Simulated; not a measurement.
Species: No53+. Configuration: [Kr] 4d10 4f3.

All-electron calculation, Dirac Kohn-Sham, relativistic LDA (MacDonald-Vosko exchange, VWN5 correlation), spin-unpolarised, spherical densities, finite nucleus; open shells fill j = l - 1/2 first; Fermi nuclear charge, rms radius 5.9 fm (estimated from 0.836 A^(1/3) + 0.57 fm). Program: a radial shooting solver on a logarithmic mesh with Libxc functionals.

Energy parts (hartree):
part                       energy
total                 -34683.1356
kinetic                45577.7752
electron-nucleus      -87366.9616
Hartree                 7459.7151
exchange-correlation    -353.6644

Orbitals (lengths in bohr, moments of r in powers of bohr):
| orbital | occ. | eigenvalue (hartree) | <r> |
|---|---|---|---|
| 1s1/2 | 2 | -5543.200 | 0.01169 |
| 2s1/2 | 2 | -1156.451 | 0.04810 |
| 2p1/2 | 2 | -1124.200 | 0.03828 |
| 2p3/2 | 4 | -889.9744 | 0.04989 |
| 3s1/2 | 2 | -370.9582 | 0.1252 |
| 3p1/2 | 2 | -356.0426 | 0.1167 |
| 3p3/2 | 4 | -299.7827 | 0.1369 |
| 3d3/2 | 4 | -276.7663 | 0.1172 |
| 3d5/2 | 6 | -266.0139 | 0.1229 |
| 4s1/2 | 2 | -160.7641 | 0.2586 |
| 4p1/2 | 2 | -153.8811 | 0.2537 |
| 4p3/2 | 4 | -136.2255 | 0.2858 |
| 4d3/2 | 4 | -125.6599 | 0.2738 |
| 4d5/2 | 6 | -122.3206 | 0.2823 |
| 4f5/2 | 3 | -109.4174 | 0.2551 |
| 4f7/2 | 0 | -108.3693 | 0.2589 |

The highest occupied level is 4f5/2 at -2977.4 eV. For comparison, the ionisation energy in NIST's Atomic Spectra Database is 2950 eV (theoretical). In exact Kohn-Sham theory the highest level is minus the ionisation energy, but local and semilocal functionals leave it too shallow, through self-interaction and a potential that decays too fast; potentials with the right tail come closer. The density falls to 0.001 e/bohr^3 at r = 0.82 bohr. Summed over all electrons, <r^2> = 2.129 bohr^2, which gives a Langevin (diamagnetic) susceptibility term of -1.69 x 10^-6 cm^3/mol. The electron density at the nucleus is 1.417e+07 e/bohr^3.

Beside tabulated values, note that spin-unpolarised runs miss the spin-polarisation part of the exchange energy of open shells.

Timing: the calculation behind this took 0.1 s on one thread (processor not recorded).
